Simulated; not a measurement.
Series CuX(NH3): PBE-D4/def2-TZVPD single points on relaxed structures, gas phase. Core potentials for I, no spin–orbit coupling. A negative affinity means that the extra electron isn't bound at that geometry and level; within about 0.2 eV of zero the sign isn't settled. Binding counts from free atoms in the multiplicity of their measured ground term, without zero-point energy. Singlets are spin-restricted. Names give formal oxidation states. The structures are stationary points that may keep the symmetry of their start. Remarks come from the PBE and PBE0 runs and from stability tests at other levels; not every state was tested. A HOMO above zero means that the electron is unbound at that level and held by the basis, or that self-interaction error raises the level; the energy of removing that electron tells which.

```json
{"species": "Cu(NH3)F (CuNFH3)", "atoms": "6", "state": "singlet", "geometry": "PBE-D4/def2-TZVP", "HOMO (eV)": "-5.07", "LUMO (eV)": "-1.87", "gap (eV)": "3.20", "vertical EA (eV)": "-0.02", "binding per atom (eV)": "3.24", "point group (within 0.1 Å)": "C3v", "remarks": "HOMO above zero (-1 doublet)"}
{"species": "Cu(NH3)I (CuINH3)", "atoms": "6", "state": "singlet", "geometry": "PBE-D4/def2-TZVP", "HOMO (eV)": "-4.98", "LUMO (eV)": "-1.96", "gap (eV)": "3.02", "vertical EA (eV)": "0.18", "binding per atom (eV)": "2.98", "point group (within 0.1 Å)": "C3v", "remarks": "HOMO above zero (-1 doublet)"}
{"species": "Cu(NH3)H (CuNH4)", "atoms": "6", "state": "singlet", "geometry": "r2SCAN-D4/def2-TZVP", "HOMO (eV)": "-4.62", "LUMO (eV)": "-1.45", "gap (eV)": "3.17", "vertical EA (eV)": "-0.33", "binding per atom (eV)": "2.88", "point group (within 0.1 Å)": "C3v", "remarks": "HOMO above zero (-1 doublet)"}
{"species": "Cu(NH3)(CN) (CH3CuN2)", "atoms": "7", "state": "singlet", "geometry": "r2SCAN-D4/def2-SVP", "HOMO (eV)": "-5.85", "LUMO (eV)": "-2.08", "gap (eV)": "3.77", "vertical EA (eV)": "0.29", "binding per atom (eV)": "3.98", "point group (within 0.1 Å)": "C3v", "remarks": "HOMO above zero (-1 doublet)"}
{"species": "Cu(NH3)(NH2) (CuN2H5)", "atoms": "8", "state": "singlet", "geometry": "r2SCAN-D4/def2-TZVP", "HOMO (eV)": "-3.90", "LUMO (eV)": "-1.50", "gap (eV)": "2.39", "vertical EA (eV)": "-0.27", "binding per atom (eV)": "3.20", "point group (within 0.1 Å)": "–", "remarks": "HOMO above zero (-1 doublet)"}
{"species": "Cu(NH3)(NCS) (CH3CuN2S)", "atoms": "8", "state": "singlet", "geometry": "PBE-D4/def2-SVP", "HOMO (eV)": "-4.69", "LUMO (eV)": "-2.23", "gap (eV)": "2.46", "vertical EA (eV)": "0.44", "binding per atom (eV)": "3.95", "point group (within 0.1 Å)": "–", "remarks": "HOMO above zero (-1 doublet)"}
{"species": "Cu(NH3)Me (CH6CuN)", "atoms": "9", "state": "singlet", "geometry": "PBE0-D4/def2-TZVP", "HOMO (eV)": "-4.43", "LUMO (eV)": "-1.41", "gap (eV)": "3.02", "vertical EA (eV)": "-0.30", "binding per atom (eV)": "3.39", "point group (within 0.1 Å)": "–", "remarks": "HOMO above zero (-1 doublet)"}
{"species": "Cu(NH3)(SMe) (CH6CuNS)", "atoms": "10", "state": "singlet", "geometry": "PBE0-D4/def2-SVP", "HOMO (eV)": "-3.96", "LUMO (eV)": "-1.76", "gap (eV)": "2.21", "vertical EA (eV)": "0.03", "binding per atom (eV)": "3.43", "point group (within 0.1 Å)": "–", "remarks": "HOMO above zero (-1 doublet)"}
```

(1) Estimate the rows for Cu(NH3)Br (CuBrNH3) (singlet, PBE0-D4/def2-TZVP geometry); Cu(NH3)(OH) (CuNOH4) (singlet, r2SCAN-D4/def2-TZVP geometry); Cu(NH3)(SiH3) (CuSiNH6) (singlet, PBE0-D4/def2-TZVP geometry); Cu(NH3)(vinyl) (C2H6CuN) (singlet, PBE-D4/def2-SVP geometry).

(1) 
```csv
species,atoms,state,geometry,HOMO (eV),LUMO (eV),gap (eV),vertical EA (eV),binding per atom (eV),point group (within 0.1 Å),remarks
Cu(NH3)Br (CuBrNH3),6,singlet,PBE0-D4/def2-TZVP,-5.14,-1.92,3.22,0.10,3.06,C3v,HOMO above zero (-1 doublet)
Cu(NH3)(OH) (CuNOH4),7,singlet,r2SCAN-D4/def2-TZVP,-4.30,-1.64,2.65,-0.16,3.28,–,HOMO above zero (-1 doublet)
Cu(NH3)(SiH3) (CuSiNH6),9,singlet,PBE0-D4/def2-TZVP,-5.02,-1.66,3.36,0.01,2.98,C3,HOMO above zero (-1 doublet)
Cu(NH3)(vinyl) (C2H6CuN),10,singlet,PBE-D4/def2-SVP,-4.59,-1.58,3.00,-0.14,3.73,–,HOMO above zero (-1 doublet)
```

The gap (eV) runs from 2.21 (Cu(NH3)(SMe)) to 3.77 (Cu(NH3)(CN)). The vertical EA (eV) runs from -0.33 (Cu(NH3)H) to 0.44 (Cu(NH3)(NCS)).

Time and hardware: 48 of the runs behind this (inputs of 6 to 10 atoms) needed 0.75 to 12 s of wall time each (median 2.4 s), on 2 to 4 threads of various AMD EPYC, Arm Neoverse and Intel Xeon processors. Of these: PBE0-D4/def2-TZVP single point (12 runs, 6 to 10 atoms), 0.8 to 7 s each on 2 to 4 threads; PBE-D4/def2-TZVPD single point (24 runs, 6 to 10 atoms), 0.75 to 8 s each on 2 to 4 threads; PBE0-D4/def2-TZVP relaxation (3 runs, 6 to 9 atoms), 6 to 8.5 s each on 4 threads; r2SCAN-D4/def2-TZVP relaxation (3 runs, 6 to 8 atoms), 4.5 to 11 s each on 4 threads; PBE-D4/def2-SVP relaxation (2 runs, 8 to 10 atoms), 10 to 12 s each on 2 to 4 threads; PBE0-D4/def2-SVP relaxation (10 atoms), 12 s on 4 threads. Launch command of the longest: `dft run in.yaml --threads 2 --pin off --events-out ev --progress --plain --max-ram 32768MiB --backend cpu`. Each time covers all that its run computed. The hosts were shared with other jobs. The program was a development build.
